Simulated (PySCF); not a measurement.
Static polarisabilities and like-pair C6 coefficients by linear response at B3LYP/def2-SVPD (PySCF, frozen core in the response, non-relativistic, gas phase), PBE0-D3(BJ)/def2-SVP geometries, one conformer each; atomic units unless stated.

| label | species | α | C6 |
| --- | --- | --- | --- |
| P | `C=C[C@H](C)N` | 61.4 | 1542 |
| Q | `CP(C)P(F)F` | 80.2 | 2344 |
| R | `CC[Si@@H](C)O[SiH2][SiH3]` | 125.3 | 5634 |
| S | `CC[C@H]([SiH3])[SiH2]O[SiH3]` | 120.6 | 5399 |
| T | `CC[C@H](F)C(F)(F)C(=O)Cl` | 81.0 | 3074 |
| U | `CCC[SiH2]O[SiH2][SiH3]` | 124.7 | 5610 |

Estimate the unlike-pair coefficients by the rule C6(AB) = 2·C6(AA)·C6(BB) / [C6(AA)·αB/αA + C6(BB)·αA/αB], and compare with the geometric mean, for PR, PS, QR, QT, QU, RS, RT and SU.

```
pair  combination rule  geometric mean  ratio
  PR              2941            2947  0.998
  PS              2882            2885  0.999
  QR              3634            3634  1.000
  QT              2663            2684  0.992
  QU              3626            3626  1.000
  RS              5514            5515  1.000
  RT              4125            4162  0.991
  SU              5503            5503  1.000
```

The rule is exact for one-pole polarisabilities and never exceeds the geometric mean; the two meet where both partners have the same effective excitation energy. These unlike-pair values are estimates, not computed integrals.

Cost: 6 timed runs behind this (TDDFT B3LYP/def2-SVPD; inputs of 12 to 21 atoms) took 25 s to 15 min of wall time each (median 7 min), on one thread of various Arm Neoverse and Intel Xeon processors (where recorded). Some hosts were shared, so the times are rough.
